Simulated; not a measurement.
`FC[SiH](F)[AlH2]` + `C=C=N` → `C=C=[N][AlH2]` + `FC[SiH2]F` at 400 K and 1 bar (cleavage of the Al–Si bond).

Computed with an electronic-structure code on PBE0-D4/def2-TZVP structures; ΔE is electronic, products minus reactants. CCSD(T)/CBS is the MP2 limit (def2-TZVPP, def2-QZVPP) plus CCSD(T) − MP2 in def2-TZVPP, frozen cores. This one scheme is used for every species. Each species was taken in one conformer, which may not be the lowest.

```tsv
species	CCSD(T)/CBS energy (Eh)	H − E (kJ/mol)	S (J/(mol·K))
`FC[SiH](F)[AlH2]`	-771.76241	180.9	414.8
`C=C=N`	-132.55079	133.3	267.3
`C=C=[N][AlH2]`	-375.19639	153.5	333.0
`FC[SiH2]F`	-529.16787	155.7	335.0
```

H − E and S are ideal-gas, rigid-rotor, harmonic terms from PBE0-D4/def2-TZVP, for one conformer and one mirror image of each species. 1 Eh = 2625.50 kJ/mol, R = 8.31446 J/(mol·K).

Problem. By hand: ΔE, ΔH, ΔS and ΔG.

Solution. ΔE = (-375.19639) + (-529.16787) − (-771.76241) − (-132.55079) = -0.05106 Eh = -134.1 kJ/mol. Δ(H − E) = 153.5 + 155.7 − 180.9 − 133.3 = -5.0, so ΔH = -139.1 kJ/mol. ΔS = 333.0 + 335.0 − 414.8 − 267.3 = -14.1 J/(mol·K). ΔG = -139.1 − 400 × (-14.1)/1000 = -133.5 kJ/mol.

Problem. By hand: the equilibrium constant, and the temperature at which ΔG would vanish if ΔH and ΔS stayed fixed.

Solution. log₁₀ K = −ΔG/(RT ln 10) = 17.4. ΔG = 0 at ΔH/ΔS = 9865 K, far beyond where these terms or the molecules hold.

The number of gas molecules stays the same, so ΔS is small and ΔH decides. A doubt of 5 kJ/mol in ΔE shifts log₁₀ K by 0.7 here. Other conformers and mirror images would add mixing entropy, several J/(mol·K) or more a flexible species. These are equilibria of isolated gas molecules and say nothing of rates. Largest T1 diagnostic: 0.015 (customary marks: 0.02 for closed shells, 0.045 for open ones).

Wall-clock times of runs on species here (6 to 10 atoms): PBE0-D4/def2-TZVPP single point (4 runs), 0.6 to 3.2 s each on 2 to 4 threads; PBE0-D4/def2-TZVP relaxation (4 runs), 7.5 to 37 s each on 2 to 4 threads; CCSD(T)/def2-QZVPP single point, 54 s on 4 threads; PBE0-D4/def2-TZVP vibrational analysis (4 runs), 15 s to 1.7 min each on 2 to 4 threads. They ran on Arm Neoverse V1 or Arm Neoverse V2 (where recorded). Some hosts were shared, and the program was a development build.
